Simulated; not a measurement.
Consider the substitution at a C–F bond: `FC(F)I` + silanol → `FC(I)O[SiH3]` + H–F.

Program: an electronic-structure code. Geometries: PBE0-D4/def2-TZVP. ΔE: electronic, gas phase. CBS: MP2 limit from def2 TZ/QZ plus the TZ coupled-cluster correction, frozen cores. This one scheme is used for every species. DFT in def2-TZVPP. B3LYP here is the variant with VWN-RPA as its local correlation; programs differ in this. HSE06 is defined as in plane-wave codes. def2 core potentials past Kr. For I outer-core shells are correlated without core-valence functions, which leaves a few kJ/mol of doubt a bond. Each species was taken in one conformer, which may not be the lowest.

`FC(F)I`:

Cartesian coordinates in Å:
```
F 0.090 0.382 -1.330
C -0.070 0.171 -0.022
F -1.368 -0.018 0.220
I 1.052 -1.562 0.586
H 0.297 1.027 0.545
```

`O[SiH3]`:

```xyz
6

O    -1.236    0.153   -0.304
Si    0.385    0.089   -0.013
H    -1.793   -0.496    0.127
H     0.692    0.274    1.432
H     0.982    1.192   -0.799
H     0.970   -1.212   -0.442
```

`FC(I)O[SiH3]`:

Z-matrix (Å, degrees):
```
C
I 1 2.200
O 1 1.335 2 112.8
F 1 1.358 2 107.0 3 123.0
H 1 1.088 2 104.6 3 -121.1
Si 3 1.678 1 126.9 2 77.0
H 6 1.477 3 103.8 1 -167.1
H 6 1.481 3 109.7 1 74.4
H 6 1.481 3 109.9 1 -47.4
```

H–F:

Z-matrix (Å, degrees):
```
F
H 1 0.920
```

```tsv
level	ΔE (kJ/mol)	difference from CCSD(T)/CBS
LDA (SPW92)	-13.4	5.4
revPBE-D4	-15.1	3.7
BLYP-D4	-13.8	5.0
r2SCAN-D4	-8.9	9.9
B97M-V	-4.0	14.8
PBE0-D4	-12.9	5.9
B3LYP-D4	-13.6	5.2
r2SCANh-D4	-9.7	9.1
r2SCAN0-D4	-10.7	8.1
HSE06-D4	-12.8	6.0
BHLYP-D4	-13.5	5.3
ωB97X-V	-7.7	11.1
ωB97M-V	-8.7	10.1
B2PLYP	-8.4	10.4
PBE-QIDH	-13.0	5.8
PBE	-4.9	13.9
revPBE	-0.6	18.2
BLYP	0.7	19.5
r2SCAN	-7.0	11.8
PBE0	-6.5	12.3
B3LYP	-1.9	16.9
r2SCANh	-7.6	11.2
r2SCAN0	-8.4	10.4
HSE06	-6.6	12.2
BHLYP	-2.7	16.1
CAM-B3LYP	-1.6	17.2
LC-ωPBE	-3.1	15.7
RPA@PBE/def2-TZVPP	-12.4	6.4
HF/def2-SVP	-6.9	11.9
MP2/def2-SVP	-21.2	-2.4
CCSD/def2-SVP	-15.6	3.2
CCSD(T)/def2-SVP	-17.6	1.2
HF/def2-TZVPP	2.1	20.9
MP2/def2-TZVPP	-21.0	-2.2
SCS-MP2/def2-TZVPP	-14.6	4.2
CCSD/def2-TZVPP	-11.9	6.9
HF/def2-QZVPP	2.2	21.0
SCS-MP2/def2-QZVPP	-16.7	2.1
MP2/CBS(def2)	-24.7	-5.9
CCSD/CBS(def2)	-15.6	3.2
CCSD(T)/CBS	-18.8	0
```

Task: What do rigid-rotor, harmonic-oscillator terms from PBE0-D4/def2-TZVP frequencies (298.15 K, 1 bar) make of the CCSD(T)/CBS value? (Best estimate.)

Result: Computed: ΔZPE = -3.6 kJ/mol, ΔH = -19.2 kJ/mol, ΔS = -21 J/(mol·K), ΔG = -13.0 kJ/mol.

Largest T1 diagnostic among the species: 0.011.

From BLYP to BHLYP (50 % exact exchange), in def2-TZVPP and without D4, ΔE moves by −3.4 kJ/mol. The D4 term adds −11.7 kJ/mol with B3LYP and −6.5 kJ/mol with PBE0; it sums over pairs of atoms, weighted by their polarisabilities, and B3LYP, whose exchange is more repulsive, gets the larger term.

CCSD(T)/CBS has its own doubt, a few kJ/mol and more with outer-core shells, so smaller differences from it don't rank the levels.

Wall-clock times of runs on species here (2 to 9 atoms): CCSD(T)/def2-QZVPP single point, 0.75 s on 2 threads; PBE0-D4/def2-TZVPP single point (4 runs), 0.15 to 3.6 s each on 2 to 4 threads; HSE06-D4/def2-TZVPP single point, 1.9 s on 2 threads; r2SCAN0-D4/def2-TZVPP single point (4 runs), 0.45 to 6 s each on 2 to 4 threads; wB97M-V/def2-TZVPP single point (4 runs), 0.55 to 14 s each on 2 to 4 threads; PBE0-D4/def2-TZVP vibrational analysis (4 runs), 1.2 s to 2.7 min each on 2 to 4 threads. The processor was Arm Neoverse V1 (where recorded). Some hosts were shared, and the program was a development build.
